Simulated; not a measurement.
# Nudged elastic band run: C2H9BO

input.yaml

```yaml
crystal:
  periodic: [false, false, false]
  atoms:
    - { symbol: B, position_ang: [0.030608, 0.040097, 0.112815] }
    - { symbol: H, position_ang: [0.023216, -0.526622, 1.202579] }
    - { symbol: C, position_ang: [1.394964, -0.093611, -0.716603] }
    - { symbol: H, position_ang: [1.494731, -1.138822, -1.066594] }
    - { symbol: H, position_ang: [1.425285, 0.544985, -1.619524] }
    - { symbol: H, position_ang: [2.313009, 0.108803, -0.128943] }
    - { symbol: C, position_ang: [-1.353801, -0.001426, -0.690874] }
    - { symbol: H, position_ang: [-1.531404, -1.038045, -1.036229] }
    - { symbol: H, position_ang: [-2.243433, 0.265797, -0.086772] }
    - { symbol: H, position_ang: [-1.35609, 0.636995, -1.594321] }
    - { symbol: O, position_ang: [0.099859, 1.748854, 0.670094] }
    - { symbol: H, position_ang: [0.924872, 1.777093, 1.201296] }
    - { symbol: H, position_ang: [-0.629218, 1.806405, 1.324578] }
basis:
  gaussian: { orbitals: "6-31G*" }
hamiltonian:
  xc: pbe
  dispersion: d4
neb:
  order_check: false
  images: 5
  f_tol: 0.05
  max_iterations: 60
  final_atoms:
    - { symbol: B, position_ang: [0.01500335, 0.56872587, -0.51498291] }
    - { symbol: H, position_ang: [-0.15304301, 0.25061284, 3.55715921] }
    - { symbol: C, position_ang: [1.41106918, 0.00866516, -1.02604481] }
    - { symbol: H, position_ang: [1.41878718, -1.09727126, -1.00801494] }
    - { symbol: H, position_ang: [1.57263475, 0.28754103, -2.08468717] }
    - { symbol: H, position_ang: [2.29059587, 0.35758797, -0.45363442] }
    - { symbol: C, position_ang: [-1.36084434, 0.12315011, -1.15368752] }
    - { symbol: H, position_ang: [-1.53176274, -0.95740856, -0.9826893] }
    - { symbol: H, position_ang: [-2.22351941, 0.67290584, -0.74217306] }
    - { symbol: H, position_ang: [-1.35508415, 0.25127344, -2.25246958] }
    - { symbol: O, position_ang: [-0.05553773, 1.47720603, 0.52069581] }
    - { symbol: H, position_ang: [0.83977699, 1.68764308, 0.85421076] }
    - { symbol: H, position_ang: [-0.27547793, 0.49987145, 2.85781993] }
  initial_path:
    images:
      - { positions_ang: [[0.030608, 0.040097, 0.112815], [0.023216, -0.526622, 1.202579], [1.394964, -0.093611, -0.716603], [1.494731, -1.138822, -1.066594], [1.425285, 0.544985, -1.619524], [2.313009, 0.108803, -0.128943], [-1.353801, -0.001426, -0.690874], [-1.531404, -1.038045, -1.036229], [-2.243433, 0.265797, -0.086772], [-1.35609, 0.636995, -1.594321], [0.099859, 1.748854, 0.670094], [0.924872, 1.777093, 1.201296], [-0.629218, 1.806405, 1.324578]] }
      - { positions_ang: [[0.01913439, 0.02617753, 0.07392927], [0.01262133, -0.35758665, 1.31373499], [1.39136893, -0.06459323, -0.74429215], [1.56436143, -1.11055813, -1.03807647], [1.36881743, 0.53469317, -1.67018267], [2.26113679, 0.24478386, -0.15241955], [-1.36482202, 0.00631103, -0.72988226], [-1.67334403, -0.99387383, -0.8878845], [-2.15662416, 0.47853757, -0.22254415], [-1.29782371, 0.4523823, -1.69519095], [0.09578595, 1.70327267, 0.63152607], [0.77782816, 1.72655348, 1.29534237], [-0.40584249, 1.48440324, 1.397442]] }
      - { positions_ang: [[0.00766077, 0.01225807, 0.03504354], [0.00202666, -0.1885513, 1.42489097], [1.38777386, -0.03557546, -0.7719813], [1.63399186, -1.08229427, -1.00955893], [1.31234985, 0.52440134, -1.72084134], [2.20926458, 0.38076471, -0.17589609], [-1.37584303, 0.01404806, -0.76889052], [-1.81528405, -0.94970267, -0.73954], [-2.06981532, 0.69127814, -0.35831629], [-1.23955742, 0.2677696, -1.79606091], [0.09171291, 1.65769134, 0.59295815], [0.63078431, 1.67601395, 1.38938873], [-0.18246697, 1.16240149, 1.47030599]] }
      - { positions_ang: [[-0.00381284, -0.0016614, -0.0038422], [-0.008568, -0.01951595, 1.53604696], [1.38417879, -0.00655769, -0.79967045], [1.70362228, -1.0540304, -0.9810414], [1.25588228, 0.51410951, -1.77150001], [2.15739236, 0.51674557, -0.19937264], [-1.38686405, 0.02178509, -0.80789877], [-1.95722408, -0.9055315, -0.5911955], [-1.98300649, 0.90401871, -0.49408844], [-1.18129112, 0.0831569, -1.89693086], [0.08763986, 1.61211002, 0.55439022], [0.48374047, 1.62547443, 1.4834351], [0.04090854, 0.84039973, 1.54316999]] }
      - { positions_ang: [[0.00245922, 0.18846769, -0.17422243], [-0.05672634, 0.07052698, 2.20975104], [1.39314225, -0.00148341, -0.87512857], [1.60867725, -1.06844402, -0.99003258], [1.36146644, 0.43858668, -1.87589573], [2.20179353, 0.46369304, -0.28412656], [-1.37819082, 0.05557343, -0.92316169], [-1.81540363, -0.92282386, -0.72169343], [-2.06317746, 0.82698109, -0.57678331], [-1.23922213, 0.13919574, -2.01544377], [0.039914, 1.56714202, 0.54315875], [0.60241931, 1.64619731, 1.27369365], [-0.06455362, 0.72689031, 1.98138664]] }
      - { positions_ang: [[0.00873128, 0.37859678, -0.34460267], [-0.10488468, 0.16056991, 2.88345513], [1.40210571, 0.00359087, -0.95058669], [1.51373221, -1.08285764, -0.99902376], [1.46705059, 0.36306386, -1.98029145], [2.2461947, 0.4106405, -0.36888049], [-1.36951758, 0.08936177, -1.0384246], [-1.67358318, -0.94011621, -0.85219137], [-2.14334844, 0.74994347, -0.65947818], [-1.29715314, 0.19523459, -2.13395668], [-0.00781186, 1.52217403, 0.53192728], [0.72109815, 1.66692019, 1.0639522], [-0.17001577, 0.61338088, 2.41960329]] }
      - { positions_ang: [[0.01500335, 0.56872587, -0.51498291], [-0.15304301, 0.25061284, 3.55715921], [1.41106918, 0.00866516, -1.02604481], [1.41878718, -1.09727126, -1.00801494], [1.57263475, 0.28754103, -2.08468717], [2.29059587, 0.35758797, -0.45363442], [-1.36084434, 0.12315011, -1.15368752], [-1.53176274, -0.95740856, -0.9826893], [-2.22351941, 0.67290584, -0.74217306], [-1.35508415, 0.25127344, -2.25246958], [-0.05553773, 1.47720603, 0.52069581], [0.83977699, 1.68764308, 0.85421076], [-0.27547793, 0.49987145, 2.85781993]] }
```

Run as:

```bash
$ dft run input.yaml --threads 1 --pin off --max-ram 2048MiB --backend cpu --events-out ev --progress --plain --runs-dir out
```

Output, in part (warnings, iteration lines, the closing report on the highest movable image, with atoms numbered from 0):

```
NEB end point (image 0): max|allowed force component| = 9.194e-3 eV/Å (the criterion of neb.relax_end_points is 1.000e-2)
NEB end point (image 6): max|allowed force component| = 1.871e-2 eV/Å (the criterion of neb.relax_end_points is 1.000e-2)
NEB iter   1: max|band force component| = 5.463e0 eV/Å  barrier→ = 4.3477 eV  barrier← = 5.4087 eV  Δτ_max = 0.2000 Å  (186 SCF iters)
NEB iter   2: max|band force component| = 3.062e0 eV/Å  barrier→ = 2.7196 eV  barrier← = 3.7806 eV  Δτ_max = 0.2000 Å  (156 SCF iters)
NEB iter   3: max|band force component| = 2.379e0 eV/Å  barrier→ = 1.5533 eV  barrier← = 2.6143 eV  Δτ_max = 0.2000 Å  (149 SCF iters)
NEB iter   4: max|band force component| = 1.728e0 eV/Å  barrier→ = 0.4416 eV  barrier← = 1.5026 eV  Δτ_max = 0.2000 Å  (146 SCF iters)
NEB iter   5: max|band force component| = 2.104e0 eV/Å  barrier→ = 0.3295 eV  barrier← = 1.3905 eV  Δτ_max = 0.0988 Å  (143 SCF iters)
NEB iter   6: max|band force component| = 1.810e0 eV/Å  barrier→ = 0.2603 eV  barrier← = 1.3214 eV  Δτ_max = 0.1002 Å  (140 SCF iters)
NEB iter   7: max|band force component| = 6.739e-1 eV/Å  barrier→ = 0.1790 eV  barrier← = 1.2400 eV  Δτ_max = 0.1973 Å  (141 SCF iters)
NEB iter   8: max|band force component| = 7.001e-1 eV/Å  barrier→ = 0.1003 eV  barrier← = 1.1613 eV  Δτ_max = 0.1989 Å  (137 SCF iters)
NEB iter   9: max|band force component| = 7.404e-1 eV/Å  barrier→ = 0.4362 eV  barrier← = 1.4972 eV  Δτ_max = 0.1963 Å  (134 SCF iters)
NEB iter  10: max|band force component| = 1.868e0 eV/Å  barrier→ = 0.6845 eV  barrier← = 1.7455 eV  CI = image 3  Δτ_max = 0.2000 Å  (142 SCF iters)
NEB iter  11: max|band force component| = 1.486e0 eV/Å  barrier→ = 0.7807 eV  barrier← = 1.8417 eV  CI = image 3  Δτ_max = 0.2000 Å  (140 SCF iters)
NEB iter  12: max|band force component| = 1.579e0 eV/Å  barrier→ = 0.8578 eV  barrier← = 1.9188 eV  CI = image 3  Δτ_max = 0.1001 Å  (141 SCF iters)
NEB iter  13: max|band force component| = 7.852e-1 eV/Å  barrier→ = 0.7708 eV  barrier← = 1.8318 eV  CI = image 3  Δτ_max = 0.2000 Å  (131 SCF iters)
NEB iter  14: max|band force component| = 3.580e-1 eV/Å  barrier→ = 0.7251 eV  barrier← = 1.7861 eV  CI = image 3  Δτ_max = 0.1458 Å  (136 SCF iters)
NEB iter  15: max|band force component| = 1.422e-1 eV/Å  barrier→ = 0.7064 eV  barrier← = 1.7674 eV  CI = image 3  Δτ_max = 0.2000 Å  (138 SCF iters)
NEB iter  16: max|band force component| = 2.336e-1 eV/Å  barrier→ = 0.6969 eV  barrier← = 1.7579 eV  CI = image 3  Δτ_max = 0.1002 Å  (135 SCF iters)
NEB iter  17: max|band force component| = 2.642e-1 eV/Å  barrier→ = 0.6939 eV  barrier← = 1.7549 eV  CI = image 3  Δτ_max = 0.0500 Å  (135 SCF iters)
NEB iter  18: max|band force component| = 1.555e-1 eV/Å  barrier→ = 0.6925 eV  barrier← = 1.7536 eV  CI = image 3  Δτ_max = 0.0500 Å  (138 SCF iters)
NEB iter  19: max|band force component| = 4.063e-2 eV/Å  barrier→ = 0.6923 eV  barrier← = 1.7533 eV  CI = image 3  Δτ_max = 0.0000 Å  (277 SCF iters)
Total energy: -4936.69696350 eV, -181.4202671951 hartree
Atom 0 at    -0.017218     0.253902     0.023326 Å, force     0.010671     0.014788    -0.013176 eV/Å
Atom 1 at     0.070309    -0.638827     1.067512 Å, force    -0.000459    -0.005390     0.006689 eV/Å
Atom 2 at     1.382369     0.236024    -0.737838 Å, force    -0.000355    -0.008681     0.001219 eV/Å
Atom 3 at     1.549915    -0.726396    -1.253754 Å, force    -0.000263     0.003184    -0.001373 eV/Å
Atom 4 at     1.396188     1.019339    -1.519942 Å, force    -0.001187     0.002423     0.000412 eV/Å
Atom 5 at     2.259338     0.405459    -0.084236 Å, force    -0.001774    -0.000011    -0.000528 eV/Å
Atom 6 at    -1.392204    -0.004648    -0.724311 Å, force     0.002694     0.008625    -0.001391 eV/Å
Atom 7 at    -2.267287     0.044671    -0.053841 Å, force    -0.003520    -0.001630     0.001668 eV/Å
Atom 8 at    -1.535002     0.766060    -1.505718 Å, force    -0.001748    -0.003789     0.002392 eV/Å
Atom 9 at    -1.408813    -0.986017    -1.230927 Å, force    -0.000352    -0.004306    -0.000694 eV/Å
Atom 10 at    -0.164647     1.519125     1.036966 Å, force    -0.004711     0.007334    -0.012465 eV/Å
Atom 11 at     0.726618     1.924711     1.102530 Å, force     0.001546    -0.003328     0.003555 eV/Å
Atom 12 at    -0.006967     0.317101     1.451733 Å, force    -0.000542    -0.009220     0.013691 eV/Å
Dipole moment:     0.296459     0.062630     0.151387 e Å
```

The forces met the threshold. The profile has 2 maxima (images 1, 3) with wells between them (image 2): this band takes more than one step, which may be the mechanism or a detour left from its start path. Neighbouring images differ by up to 1.7 eV, so the band resolves the path poorly. A vibrational analysis at the climbing image gives one clearly imaginary mode, 1146i cm⁻¹: a first-order saddle point. The orbitals stay closed-shell, which can raise the energy where a bond breaks towards radicals; this wasn't checked here.

Final band (atoms are numbered from 1 in the order of the input):

```
image  path coordinate (Å)  energy (eV)  B1–H2 (Å)  O11–H13 (Å)  H2–H13 (Å)
    0                 0.00         0.00       1.23         0.98        2.43
    1                 1.88         0.09       1.23         0.98        2.35
    2                 3.75         0.01       1.23         0.98        2.61
    3                 5.63         0.69       1.38         1.28        1.03
    4                 7.56        -1.03       3.13         2.54        0.75
    5                 9.50        -1.05       3.58         2.66        0.75
    6                11.44        -1.06       4.09         2.54        0.75
```

The run took 4.4 min on 1 thread of Arm Neoverse V1 (shared host), peak memory 0.11 GiB.
